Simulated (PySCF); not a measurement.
Identify the compound

An unknown has the formula C6H7ClO2. Its calculated NMR data are:

¹H NMR (300 MHz, computed): δ 6.55 (m, 1H), 6.19 (m, 1H), 6.02 (m, 1H), 5.48 (s, 1H), 4.35 (s, 3H).

¹³C{¹H} NMR (computed): δ 172.3 (C), 171.8 (C), 142.2 (CH), 134.2 (CH2), 107.3 (CH), 63.2 (CH3).

Non-relativistic, averaged over atoms made equivalent by symmetry, fast rotation or ring inversion, one computed conformer, no solvent model. Coordinates at the GFN2-xTB level; GIAO PBE0/pcSseg-1 shieldings; PySCF 2.14.

Chemical shifts δ = σref − σ; ¹H (31.72 ppm) and ¹³C (186.93 ppm) against TMS, all at this level.

Question: Choose the structure that fits.
A. C=C(Cl)[C@@H]1O[C@H](C)C1=O
B. C=C/C(=C/C(=O)Cl)OC
C. CCOC(=O)C#CCCl

Answer: B. 

The formula gives 3 degrees of unsaturation (no ring in the answer). 6 carbon signals for 6 carbons: no two carbons are equivalent. Carbon types of the structure: 2 × C, 2 × CH, 1 × CH2, 1 × CH3, which accounts for all hydrogens. δC 172.3: alkene carbon bearing oxygen; an sp2 carbon further deshielded by the attached heteroatom. δC 142.2: alkene CH; the olefinic region. δC 134.2: terminal =CH2 carbon; an sp2 carbon of a C=C bond. δC 107.3: β carbon of an enol-ether or enamine type C=C; the O or N lone pair pushes π density onto this β carbon and shields it. δC 63.2: methyl carbon bonded to O; the inductive effect lowers its shielding.

The others: CCOC(=O)C#CCCl would give 3 signals for carbon-bound and other non-exchanging H, not 5; C=C(Cl)[C@@H]1O[C@H](C)C1=O has carbons computed at 208.2, 149.1, 118.2, 103.9, 101.2, 21.6.

Carbons that carry Cl, above all several Cl atoms, come out too deshielded, partly because spin–orbit coupling is missing. Shifts are as computed. Against solution values, carbons near 30 ppm lie about +3 ppm off and those near 130 ppm about +5 ppm; carbons on Cl a further +6 ppm. Of 1211 compounds with measured shifts, 218 miss one by over three times the rms of a fit or turn the order of signals round; such compounds aren't used in these exercises. Multiplicities follow the n + 1 count of equivalent neighbours, as no J values were calculated; m marks all less simple cases, F and P coupling included.

Cost: 3 timed runs behind this (PBE0/pcSseg-1 NMR shielding; inputs of 16 atoms) needed 89 s to 3.7 min of wall time each, on one thread of Intel Xeon at 2.5 GHz (where recorded). Some hosts were shared with other jobs, which can slow a run.
